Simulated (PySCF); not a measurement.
PySCF job for ClGeH₆NSi, SMILES Cl[SiH2][NH][GeH3], PBE/def2-TZVP. Geometry: B3LYP-D3(BJ)/def2-SVP. A frequency run showed that this geometry is not a minimum. The structure was generated by enumeration, and PubChem lists no compound with its InChIKey, so it may never have been made. The values are those of a single conformer.

```python
import numpy as np
from pyscf import gto, scf, dft, lo
from pyscf.data import radii
from pyscf.prop.polarizability import rks as pol

mol = gto.M(
    atom='''
    Si   -0.95952736   -1.49013225    0.00000000
    Cl    1.09284114   -1.86551304    0.00000000
    N    -1.12597691    0.22408110   -0.00000000
    Ge    0.19729822    1.53081376   -0.00000000
    H    -1.53685264   -2.14360820    1.20782005
    H    -1.53685264   -2.14360820   -1.20782005
    H    -2.07149005    0.60042902   -0.00000000
    H    -0.57696898    2.86487295   -0.00000000
    H     1.07277159    1.42143978   -1.26225087
    H     1.07277159    1.42143978    1.26225087
    ''',
    basis='def2-TZVP',
    charge=0,
    spin=0,
    symmetry=True,
    max_memory=1600,
    verbose=4,
)
mf = dft.RKS(mol, xc='pbe').density_fit(auxbasis='def2-universal-jkfit')
mf.grids.level = 3
mf.conv_tol = 1e-10
mf.max_cycle = 100
mf.kernel()
mf.analyze()

# [left out here: the lines that compute and print the populations, bond orders and multipoles]
```

Output:

```
[...]
MO #119 (A" #39), energy= 1.72929528911746 occ= 0
MO #120 (A' #81), energy= 1.7402659075322 occ= 0
MO #121 (A" #40), energy= 1.75480916075164 occ= 0
MO #122 (A' #82), energy= 1.75771031197403 occ= 0
MO #123 (A' #83), energy= 1.797985954839 occ= 0
MO #124 (A" #41), energy= 1.80504771728611 occ= 0
MO #125 (A' #84), energy= 1.8094153986814 occ= 0
MO #126 (A" #42), energy= 1.86881205009197 occ= 0
MO #127 (A' #85), energy= 1.87964745750044 occ= 0
MO #128 (A' #86), energy= 1.89077346555942 occ= 0
MO #129 (A" #43), energy= 1.89211572270539 occ= 0
MO #130 (A" #44), energy= 1.91769714902691 occ= 0
MO #131 (A' #87), energy= 1.93648645102653 occ= 0
MO #132 (A" #45), energy= 1.99777700522471 occ= 0
MO #133 (A' #88), energy= 2.01013355789796 occ= 0
MO #134 (A' #89), energy= 2.05661693422138 occ= 0
MO #135 (A" #46), energy= 2.06153359505476 occ= 0
MO #136 (A" #47), energy= 2.09427471911686 occ= 0
MO #137 (A' #90), energy= 2.13314392112231 occ= 0
MO #138 (A" #48), energy= 2.14839981717913 occ= 0
MO #139 (A' #91), energy= 2.15755543015852 occ= 0
MO #140 (A' #92), energy= 2.19219235128037 occ= 0
MO #141 (A' #93), energy= 2.21164206113547 occ= 0
MO #142 (A' #94), energy= 2.21411896694396 occ= 0
MO #143 (A" #49), energy= 2.22238153609765 occ= 0
MO #144 (A" #50), energy= 2.26410451947947 occ= 0
MO #145 (A' #95), energy= 2.27255696485205 occ= 0
MO #146 (A" #51), energy= 2.27359750374525 occ= 0
MO #147 (A' #96), energy= 2.29910705018166 occ= 0
MO #148 (A' #97), energy= 2.3835608498154 occ= 0
MO #149 (A' #98), energy= 2.44322313909373 occ= 0
MO #150 (A" #52), energy= 2.45940014055066 occ= 0
MO #151 (A' #99), energy= 2.49065094618094 occ= 0
MO #152 (A" #53), energy= 2.53520261071698 occ= 0
MO #153 (A' #100), energy= 2.54050421203312 occ= 0
MO #154 (A' #101), energy= 2.57594452262625 occ= 0
MO #155 (A" #54), energy= 2.65948034212822 occ= 0
MO #156 (A' #102), energy= 2.7172932323506 occ= 0
MO #157 (A' #103), energy= 2.73856154281917 occ= 0
MO #158 (A' #104), energy= 2.76768835420159 occ= 0
MO #159 (A" #55), energy= 2.76948214413629 occ= 0
MO #160 (A' #105), energy= 2.81798748248539 occ= 0
MO #161 (A" #56), energy= 2.85763659568193 occ= 0
MO #162 (A' #106), energy= 2.88923541129882 occ= 0
MO #163 (A' #107), energy= 2.9159802196379 occ= 0
MO #164 (A' #108), energy= 3.17864030511385 occ= 0
MO #165 (A" #57), energy= 3.93542590200438 occ= 0
MO #166 (A' #109), energy= 4.03158544383594 occ= 0
MO #167 (A" #58), energy= 4.0807302118296 occ= 0
MO #168 (A' #110), energy= 4.11651366213866 occ= 0
MO #169 (A" #59), energy= 4.17162191706833 occ= 0
MO #170 (A' #111), energy= 4.21606171616765 occ= 0
MO #171 (A" #60), energy= 4.22727302713299 occ= 0
MO #172 (A' #112), energy= 4.31037048887393 occ= 0
MO #173 (A" #61), energy= 4.63752955500228 occ= 0
MO #174 (A' #113), energy= 4.64006574952503 occ= 0
MO #175 (A' #114), energy= 4.76618769073823 occ= 0
MO #176 (A" #62), energy= 4.78756890291305 occ= 0
MO #177 (A' #115), energy= 4.99103998245006 occ= 0
MO #178 (A' #116), energy= 5.07154740111644 occ= 0
MO #179 (A' #117), energy= 5.368525962786 occ= 0
MO #180 (A' #118), energy= 5.8770126412108 occ= 0
MO #181 (A" #63), energy= 6.01246318706092 occ= 0
MO #182 (A' #119), energy= 6.14355489976497 occ= 0
MO #183 (A' #120), energy= 6.47701524238712 occ= 0
MO #184 (A" #64), energy= 10.5486392721498 occ= 0
MO #185 (A' #121), energy= 10.5656747047165 occ= 0
MO #186 (A' #122), energy= 10.622937748223 occ= 0
MO #187 (A' #123), energy= 11.2134661943868 occ= 0
MO #188 (A' #124), energy= 24.6856734494606 occ= 0
MO #189 (A' #125), energy= 31.6145236471557 occ= 0
 ** Mulliken pop on meta-lowdin orthogonal AOs  **
 ** Mulliken pop  **
pop of  0 Si 1s           1.99998
pop of  0 Si 2s           1.99957
pop of  0 Si 3s           1.03939
pop of  0 Si 4s           0.00536
pop of  0 Si 5s           0.00031
pop of  0 Si 2px          1.99977
pop of  0 Si 2py          1.99980
pop of  0 Si 2pz          1.99981
pop of  0 Si 3px          0.56527
pop of  0 Si 3py          0.63399
pop of  0 Si 3pz          0.89642
pop of  0 Si 4px          0.01229
pop of  0 Si 4py          0.00912
pop of  0 Si 4pz          0.01133
pop of  0 Si 5px          0.00047
pop of  0 Si 5py          0.00144
pop of  0 Si 5pz          0.00069
pop of  0 Si 6px          0.00005
pop of  0 Si 6py          0.00020
pop of  0 Si 6pz          0.00008
pop of  0 Si 3dxy         0.00870
pop of  0 Si 3dyz         0.02209
pop of  0 Si 3dz^2        0.00657
pop of  0 Si 3dxz         0.01144
pop of  0 Si 3dx2-y2      0.00858
pop of  0 Si 4dxy         0.00201
pop of  0 Si 4dyz         0.00182
pop of  0 Si 4dz^2        0.00126
pop of  0 Si 4dxz         0.00168
pop of  0 Si 4dx2-y2      0.00228
pop of  0 Si 4f-3         0.00083
pop of  0 Si 4f-2         0.00036
pop of  0 Si 4f-1         0.00076
pop of  0 Si 4f+0         0.00038
pop of  0 Si 4f+1         0.00098
pop of  0 Si 4f+2         0.00028
pop of  0 Si 4f+3         0.00066
pop of  1 Cl 1s           1.99999
pop of  1 Cl 2s           1.99964
pop of  1 Cl 3s           1.86693
pop of  1 Cl 4s           0.00111
pop of  1 Cl 5s           0.00021
pop of  1 Cl 2px          1.99987
pop of  1 Cl 2py          1.99989
pop of  1 Cl 2pz          1.99989
pop of  1 Cl 3px          1.55649
pop of  1 Cl 3py          1.90579
pop of  1 Cl 3pz          1.93798
pop of  1 Cl 4px          0.00210
pop of  1 Cl 4py          0.00116
pop of  1 Cl 4pz          0.00167
pop of  1 Cl 5px          0.00039
pop of  1 Cl 5py          0.00016
pop of  1 Cl 5pz          0.00014
pop of  1 Cl 6px          0.00009
pop of  1 Cl 6py          0.00012
pop of  1 Cl 6pz          0.00014
pop of  1 Cl 3dxy         0.00390
pop of  1 Cl 3dyz         0.00043
pop of  1 Cl 3dz^2        0.00288
pop of  1 Cl 3dxz         0.00313
pop of  1 Cl 3dx2-y2      0.00732
pop of  1 Cl 4dxy         0.00034
pop of  1 Cl 4dyz         0.00008
pop of  1 Cl 4dz^2        0.00017
pop of  1 Cl 4dxz         0.00038
pop of  1 Cl 4dx2-y2      0.00034
pop of  1 Cl 4f-3         0.00033
pop of  1 Cl 4f-2         0.00006
pop of  1 Cl 4f-1         0.00004
pop of  1 Cl 4f+0         0.00013
pop of  1 Cl 4f+1         0.00034
pop of  1 Cl 4f+2         0.00018
pop of  1 Cl 4f+3         0.00048
pop of  2 N 1s            1.99990
pop of  2 N 2s            1.36261
pop of  2 N 3s            0.00120
pop of  2 N 4s            0.00195
pop of  2 N 5s            0.00016
pop of  2 N 2px           1.26780
pop of  2 N 2py           1.33587
pop of  2 N 2pz           1.75085
pop of  2 N 3px           0.00117
pop of  2 N 3py           0.00072
pop of  2 N 3pz           0.02092
pop of  2 N 4px           0.00056
pop of  2 N 4py           0.00127
pop of  2 N 4pz           0.00042
pop of  2 N 3dxy          0.00038
pop of  2 N 3dyz          0.00013
pop of  2 N 3dz^2         0.00267
pop of  2 N 3dxz          0.00018
pop of  2 N 3dx2-y2       0.00117
pop of  2 N 4dxy          0.00024
pop of  2 N 4dyz          0.00012
pop of  2 N 4dz^2         0.00037
pop of  2 N 4dxz          0.00005
pop of  2 N 4dx2-y2       0.00016
pop of  2 N 4f-3          0.00052
pop of  2 N 4f-2          0.00001
pop of  2 N 4f-1          0.00041
pop of  2 N 4f+0          0.00041
pop of  2 N 4f+1          0.00037
pop of  2 N 4f+2          0.00003
pop of  2 N 4f+3          0.00014
pop of  3 Ge 1s           1.99998
pop of  3 Ge 2s           1.99965
pop of  3 Ge 3s           1.99891
pop of  3 Ge 4s           1.15712
pop of  3 Ge 5s           0.00378
pop of  3 Ge 6s           0.00112
pop of  3 Ge 2px          1.99995
pop of  3 Ge 2py          1.99995
pop of  3 Ge 2pz          1.99995
pop of  3 Ge 3px          1.99980
pop of  3 Ge 3py          1.99979
pop of  3 Ge 3pz          1.99982
pop of  3 Ge 4px          0.75120
pop of  3 Ge 4py          0.71773
pop of  3 Ge 4pz          0.89237
pop of  3 Ge 5px          0.00782
pop of  3 Ge 5py          0.00707
pop of  3 Ge 5pz          0.00940
pop of  3 Ge 6px          0.00015
pop of  3 Ge 6py          0.00018
pop of  3 Ge 6pz          0.00015
pop of  3 Ge 3dxy         1.99857
pop of  3 Ge 3dyz         1.99914
pop of  3 Ge 3dz^2        1.99871
pop of  3 Ge 3dxz         1.99870
pop of  3 Ge 3dx2-y2      1.99895
pop of  3 Ge 4dxy         0.00361
pop of  3 Ge 4dyz         0.00334
pop of  3 Ge 4dz^2        0.00286
pop of  3 Ge 4dxz         0.00625
pop of  3 Ge 4dx2-y2      0.00161
pop of  3 Ge 5dxy         0.00086
pop of  3 Ge 5dyz         0.00261
pop of  3 Ge 5dz^2        0.00086
pop of  3 Ge 5dxz         0.00184
pop of  3 Ge 5dx2-y2      0.00040
pop of  3 Ge 6dxy         0.00031
pop of  3 Ge 6dyz         0.00085
pop of  3 Ge 6dz^2        0.00034
pop of  3 Ge 6dxz         0.00067
pop of  3 Ge 6dx2-y2      0.00065
pop of  3 Ge 4f-3         0.00005
pop of  3 Ge 4f-2         0.00021
pop of  3 Ge 4f-1         0.00009
pop of  3 Ge 4f+0         0.00016
pop of  3 Ge 4f+1         0.00122
pop of  3 Ge 4f+2         0.00014
pop of  3 Ge 4f+3         0.00051
pop of  4 H 1s            1.09883
pop of  4 H 2s            0.00401
pop of  4 H 3s            0.00183
pop of  4 H 2px           0.00079
pop of  4 H 2py           0.00085
pop of  4 H 2pz           0.00307
pop of  5 H 1s            1.09883
pop of  5 H 2s            0.00401
pop of  5 H 3s            0.00183
pop of  5 H 2px           0.00079
pop of  5 H 2py           0.00085
pop of  5 H 2pz           0.00307
pop of  6 H 1s            0.74692
pop of  6 H 2s            0.00430
pop of  6 H 3s            0.00378
pop of  6 H 2px           0.00054
pop of  6 H 2py           0.00038
pop of  6 H 2pz           0.00160
pop of  7 H 1s            1.04749
pop of  7 H 2s            0.00321
pop of  7 H 3s            0.00042
pop of  7 H 2px           0.00055
pop of  7 H 2py           0.00155
pop of  7 H 2pz           0.00005
pop of  8 H 1s            1.04684
pop of  8 H 2s            0.00383
pop of  8 H 3s            0.00090
pop of  8 H 2px           0.00075
pop of  8 H 2py           0.00014
pop of  8 H 2pz           0.00158
pop of  9 H 1s            1.04684
pop of  9 H 2s            0.00383
pop of  9 H 3s            0.00090
pop of  9 H 2px           0.00075
pop of  9 H 2py           0.00014
pop of  9 H 2pz           0.00158
 [note: PySCF takes these on meta-Lowdin orbitals]
 ** Mulliken atomic charges  **
charge of    0Si =      0.75399
charge of    1Cl =     -0.29428
charge of    2N =     -0.75275
charge of    3Ge =      0.43067
charge of    4H =     -0.10937
charge of    5H =     -0.10937
charge of    6H =      0.24248
charge of    7H =     -0.05328
charge of    8H =     -0.05405
charge of    9H =     -0.05405
Dipole moment(X, Y, Z, Debye): -1.60009,  1.21456,  0.00000
Mulliken charges [ 0.4006 -0.2419 -0.4907  0.1716 -0.0328 -0.0328  0.2195 -0.0055  0.0061
  0.0061] spin [0. 0. 0. 0. 0. 0. 0. 0. 0. 0.]
lowdin charges [-0.1379  0.2116 -0.2958  0.3056 -0.0438 -0.0438  0.1721 -0.0578 -0.0551
 -0.0551] spin [0. 0. 0. 0. 0. 0. 0. 0. 0. 0.]
meta_lowdin charges [ 0.754  -0.2943 -0.7528  0.4307 -0.1094 -0.1094  0.2425 -0.0533 -0.054
 -0.054 ] spin [0. 0. 0. 0. 0. 0. 0. 0. 0. 0.]
IAO charges [ 0.9039 -0.3141 -0.892   0.5543 -0.1417 -0.1417  0.2741 -0.0792 -0.0817
 -0.0817] spin [0. 0. 0. 0. 0. 0. 0. 0. 0. 0.]
bond order Si1-Cl2: Mayer 1.121, Wiberg (Lowdin) 1.778
bond order Si1-N3: Mayer 1.208, Wiberg (Lowdin) 1.538
bond order Si1-Ge4: Mayer 0.055, Wiberg (Lowdin) 0.197
bond order N3-Ge4: Mayer 0.966, Wiberg (Lowdin) 1.283
bond order Si1-H5: Mayer 0.913, Wiberg (Lowdin) 0.943
bond order Si1-H6: Mayer 0.913, Wiberg (Lowdin) 0.943
bond order Si1-H7: Mayer 0.028, Wiberg (Lowdin) 0.103
bond order N3-H7: Mayer 0.894, Wiberg (Lowdin) 0.898
bond order Ge4-H8: Mayer 0.927, Wiberg (Lowdin) 0.958
bond order Ge4-H9: Mayer 0.924, Wiberg (Lowdin) 0.968
bond order Ge4-H10: Mayer 0.924, Wiberg (Lowdin) 0.968
dipole / D [-1.6001  1.2146 -0.    ] traceless quadrupole (Buckingham) / D A [[ 4.5668  1.2501  0.    ]
 [ 1.2501 -1.7579 -0.    ]
 [ 0.     -0.     -2.8089]]
ESP charges [ 0.2345 -0.1183 -0.5135  0.165  -0.0322 -0.0322  0.337  -0.0305 -0.0049
 -0.0049]
Isotropic polarizability 76.1829265156
Polarizability anisotropy 18.5998620108
 [note: both in bohr^3; PySCF takes this anisotropy from the diagonal elements alone, leaving out the xy element of 1.97, so it is slightly below the rotation-invariant value]
```

The calculation finished and met its thresholds.

Cost: around 100 core-seconds (rough).
